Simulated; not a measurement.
The numbers below are computed, except where a source is named.
Species: the fermium ion Fm22+. Configuration: [Xe] 4f14 5d10.

Level of theory: scalar-relativistic Kohn-Sham, PBEsol, spin-polarised, spherical densities, finite nucleus; Fermi nuclear charge, rms radius 5.89 fm (estimated from 0.836 A^(1/3) + 0.57 fm) (a radial shooting solver on a logarithmic mesh with Libxc functionals).

Energy parts (hartree):
part                       energy
total                 -34523.8049
kinetic                42209.6696
electron-nucleus      -87372.9076
Hartree                11161.0309
exchange-correlation    -521.5979

Orbitals (lengths in bohr, moments of r in powers of bohr; r(max) is where P^2 peaks):
orbital  occ.  eigenvalue (hartree)    r(max)
1s          2             -5256.335  0.006922
2s          2             -1031.094   0.04226
2p          6             -832.7631   0.03708
3s          2             -281.2168    0.1204
3p          6             -227.1812    0.1253
3d         10             -186.1597    0.1029
4s          2             -88.59882    0.2667
4p          6             -70.95049    0.2891
4d         10             -55.29868    0.2912
4f         14             -39.53480    0.2483
5s          2             -34.03191    0.5379
5p          6             -28.10627    0.5979
5d         10             -22.37130    0.6536
6s          0             -17.28008     1.001
6p          0             -14.96111     1.117

The highest occupied level is 5d at -608.75 eV. The electron density at the nucleus is 1.366e+07 e/bohr^3 (large components only). The density falls to 0.001 e/bohr^3 at r = 1.65 bohr. Summed over all electrons, <r^2> = 12.29 bohr^2, which gives a Langevin (diamagnetic) susceptibility term of -9.73 x 10^-6 cm^3/mol.

Time and hardware: the calculation behind this needed 0.3 s (wall time) on one thread (processor not recorded).
